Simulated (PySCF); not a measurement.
**Trend along the halogens: MAt molecules**

CCSD(T) with triple-zeta basis sets in PySCF, for the lowest determinant that a PBE0 search found; no spin–orbit coupling. De refers to high-spin ground-configuration atoms.

| M | basis | reference, frozen orbitals | state (unpaired electrons) | Re (Å) | ωe (cm⁻¹) | De (eV) |
| --- | --- | --- | --- | --- | --- | --- |
| F | def2-TZVPP | RHF, 5 | singlet (closed shell) | 2.008 | 577 | 2.68 |
| Cl | def2-TZVPP | RHF, 9 | singlet (closed shell) | 2.426 | 356 | 2.14 |
| Br | x2c-TZVPPall | RHF, 43 | singlet (closed shell) | 2.575 | 239 | 1.94 |
| I | def2-TZVPP | RHF, 8 | singlet (closed shell) | 2.771 | 186 | 1.76 |
| At | def2-TZVPP | RHF, 8 | singlet (closed shell) | 2.858 | 156 | 1.70 |

(1) By what factor does the well depth vary along the series?

The rows differ in basis set, which adds steps of its own.

Down a group the atoms grow and get heavier, so bonds lengthen and wavenumbers fall; this series shows no clear exception.

Correlated steps freeze the inner cores (5 to 43 orbitals); shallow outer-core shells are correlated. These are scalar-relativistic numbers at best; spin–orbit coupling would shift them, the dissociation energy most. Where the molecule has an RHF reference, its open-shell atoms are computed with UHF.

Results:

(1) At CCSD(T) it runs from 1.70 eV (At2) to 2.68 eV (AtF), a factor of 1.58.
